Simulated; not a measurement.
Tb, 65 electrons, occupied as [Kr] 4d10 4f10 5s1 5p6 6s2 (not the ground configuration). Method: Dirac Kohn-Sham, LDA (Slater exchange, Perdew-Wang correlation), spin-unpolarised, spherical densities, finite nucleus; open shells fill j = l - 1/2 first; Fermi nuclear charge, rms radius 5.06 fm; computed with a radial shooting solver on a logarithmic mesh with Libxc functionals.

Normalised radial functions P(r) = r R(r) (large component), r in bohr:

```
   r/bohr * 5p3/2 (the largest magnitude, 0.899, reaches the edge; | marks zero)
0.0007707                             *
 0.001226                             *
 0.001949                             *
   0.0031                             *
 0.004931                             *
 0.007842                             |*
  0.01257                             | *
     0.02                             |  *
   0.0318                             |    *
  0.05058                             |     *
  0.08044                             |  *
   0.1279                       *     |
   0.2035                     *       |
   0.3236                             |     *
   0.5147                             |            *
   0.8186                    *        |
    1.312  *                          |
    2.087           *                 |
    3.319                        *    |
    5.279                             *
    8.396                             *
    13.35                             *
```

5p3/2: eigenvalue -23.867 eV, 3 radial nodes at r = 0.0950, 0.278, 0.702 bohr, <r> = 1.61 bohr, 90 % of the charge inside 2.39 bohr.

Timing: the calculation behind this needed 0.24 s on one thread (processor not recorded).
